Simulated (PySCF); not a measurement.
trans-Ti(OMe2)2F4, C4H12F4O2Ti (singlet state).
Structure used (PBE0-D3(BJ)/def2-SVP), in Å, numbered top down from 1:
```xyz
23
C4H12F4O2Ti angstrom
Ti    -0.019    0.023   -0.005
O      0.381    0.454    2.072
C     -0.589    0.967    2.970
C      1.619    0.165    2.704
H     -1.504    1.142    2.399
H     -0.218    1.905    3.415
H     -0.785    0.233    3.769
H      2.023    1.081    3.164
H      1.469   -0.603    3.480
H      2.303   -0.195    1.931
O     -0.404   -0.421   -2.078
C     -0.915    0.524   -3.003
C     -0.128   -1.680   -2.671
H     -1.077    1.459   -2.460
H     -1.861    0.150   -3.428
H     -0.185    0.687   -3.813
H     -1.050   -2.096   -3.108
H      0.632   -1.558   -3.461
H      0.238   -2.341   -1.881
F      1.770    0.032   -0.045
F     -1.701    0.135    0.598
F     -0.100    1.691   -0.650
F     -0.042   -1.765    0.078
```

The calculation used TDDFT CAM-B3LYP/def2-SVPD, vertical, gas phase, core orbitals frozen in the response (PySCF 2.14.0, density-fitted response routines).

Ground-to-excited transition dipoles (e·a0, same axes as the geometry; the sign carries no meaning), for the states with f of 0.002 or more among the lowest 14:

```csv
state,E (hartree),μx,μy,μz
S1,0.2156,-0.054,-0.064,-0.325
S5,0.2240,0.133,0.144,0.719
S13,0.2482,-0.091,-0.093,0.025
S14,0.2495,-0.032,-0.061,-0.247
```

Question: What oscillator strength does each state have?

Answer: f = (2/3) ΔE |μ|² with ΔE in hartree (27.2114 eV).

```csv
state,|μ|² (au),|μ| (D),f
S1,0.113,0.85,0.016
S5,0.555,1.89,0.083
S13,0.018,0.34,0.003
S14,0.066,0.65,0.011
```

Question: Which bond between heavy atoms lies closest to the direction of the S5 transition dipole?

Answer: Ti1–O2 and Ti1–O11, at 1° from it; next O11–C12 and O2–C3 at 56°.

Question: What angle do the transition dipoles of S1 and S14 make?

Answer: |cos θ| = |μa·μb| / (|μa| |μb|) = 1.00, so θ ≈ 4° (taken between 0 and 90°, since the signs are arbitrary).

Question: How is the summed strength of these states shared among x, y and z?

Answer: (2/3) Σ ΔE μα² gives 0.005 for x, 0.006 for y and 0.103 for z, 0.113 in all.

Question: What peak molar absorption coefficient would the strongest computed level give as a lone Gaussian band 0.3 eV wide at half height?

Answer: ε(max) = 2.175×10⁸ f / FWHM, with the width in cm⁻¹. S5: 2.175×10⁸ × 0.0829 / 2420 ≈ 7500 L mol⁻¹ cm⁻¹.

Time and hardware: the TDDFT CAM-B3LYP/def2-SVPD run behind this (23 atoms in its input) took 3.3 min (wall time) on 2 threads of Intel Xeon Platinum 8259CL, with a peak memory of 3 GiB. The host was shared with other jobs, which can slow a run.
